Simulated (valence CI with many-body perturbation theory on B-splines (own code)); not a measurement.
Results of a calculation; reference values are marked as such.
# Energy levels of Hs XXVI

Method: valence CI with perturbative core correlation (CI+MBPT): five valence electrons over a frozen Dirac-Fock core [Xe] 4f14 5d10, radial functions for each j: 7 s, 7 p, 7 d, 7 f, 4 g, 2 h, with the one-electron correlation potential Σ1, the two-electron term Σ2, the three-electron term Σ3, Breit, model QED; selected CI, second order for the rest, scaled by the run's own slope (own B-spline code, finite nucleus).

No measured levels were compared; by estimate terms of the open shell hold to a few per cent of their energy, and close levels can change places; configurations with another count of f electrons can be misplaced by thousands of cm⁻¹. Among the levels kept, up to 1100 cm⁻¹ of a level comes from second order outside the variational space, and about a tenth of that is noise between levels of different J, which matters for small intervals. The start configuration was taken from a lighter ion of the sequence.

Levels 181 to 208 of 208, with energies above the lowest level, (5f5/2^3 6s^2) J=9/2. "Leading %" is the weight of the configuration and term that name the level; weights of strongly mixed levels are sums over their largest components and can fall short. In the jj column 3d3/2^4 stands for four electrons in 3d with j = 3/2.

```tsv
No.	Configuration	Term	J	E (eV)	Leading %	g	Leading jj
181	5f4 6s	2I	11/2	25.996	40	1.035	5f5/2^2 5f7/2^2 6s (64 %)
182	5f4 6s	4H	13/2	26.068	31	1.103	5f5/2 5f7/2^3 6s (52 %)
183	5f5	2P°	1/2	26.116	59	0.300	5f5/2^3 5f7/2^2 (82 %)
184	5f4 6s	2D	5/2	26.134	29	1.170	5f5/2^2 5f7/2^2 6s (69 %)
185	5f4 6s	4D	3/2	26.234	34	1.198	5f5/2 5f7/2^3 6s (72 %)
186	5f5	4H°	7/2	26.270	29	0.977	5f5/2^3 5f7/2^2 (70 %)
187	5f4 6s	2G	7/2	26.521	24	0.999	5f5/2 5f7/2^3 6s (66 %)
188	5f4 6s	4F	9/2	26.563	20	1.151	5f5/2 5f7/2^3 6s (63 %)
189	5f5	4M°	17/2	26.570	55	1.018	5f5/2^3 5f7/2^2 (98 %)
190	5f4 6s	4F	3/2	26.599	28	1.076	5f5/2 5f7/2^3 6s (85 %)
191	5f4 6s	2D	3/2	26.822	31	1.018	5f5/2^2 5f7/2^2 6s (62 %)
192	5f5	4G°	7/2	26.889	40	1.009	5f5/2^3 5f7/2^2 (82 %)
193	5f4 6s	4D	1/2	26.899	61	0.456	5f5/2^2 5f7/2^2 6s (86 %)
194	5f4 6s	2L	17/2	26.947	56	1.047	5f5/2 5f7/2^3 6s (92 %)
195	5f4 6s	2F	5/2	26.970	27	1.087	5f5/2 5f7/2^3 6s (85 %)
196	5f4 6s	2H	11/2	27.049	27	1.089	5f5/2 5f7/2^3 6s (81 %)
197	5f4 6s	2K	15/2	27.075	44	1.111	5f5/2 5f7/2^3 6s (93 %)
198	5f4 6s	4F	9/2	27.076	25	1.098	5f5/2 5f7/2^3 6s (81 %)
199	5f3 6s2	2F°	5/2	27.115	84	0.908	5f5/2 5f7/2^2 6s^2 (54 %)
200	5f5	6F°	9/2	27.317	29	1.051	5f5/2^3 5f7/2^2 (64 %)
201	5f5	2D°	5/2	27.420	21	1.089	5f5/2^3 5f7/2^2 (62 %)
202	5f4 6s	4H	13/2	27.461	52	1.170	5f5/2^2 5f7/2^2 6s (44 %)
203	5f4 6s	2N	21/2	27.477	63	1.081	5f5/2 5f7/2^3 6s (88 %)
204	5f5	4H°	9/2	27.620	31	1.035	5f5/2^3 5f7/2^2 (89 %)
205	5f5	4L°	15/2	27.656	51	1.004	5f5/2^3 5f7/2^2 (93 %)
206	5f4 6s	4H	7/2	27.777	37	0.904	5f5/2^2 5f7/2^2 6s (63 %)
207	5f4 6s	4F	9/2	27.855	38	1.180	5f5/2 5f7/2^3 6s (69 %)
208	5f3 6s2	2F°	7/2	27.859	66	1.112	5f7/2^3 6s^2 (81 %)
```

Where two levels of one J and parity lie close, their mixing, g and order are uncertain.

Run time: the run behind this took 29 min on one thread of Intel Xeon at 2.3 GHz. The host was shared with other jobs, which can slow a run.
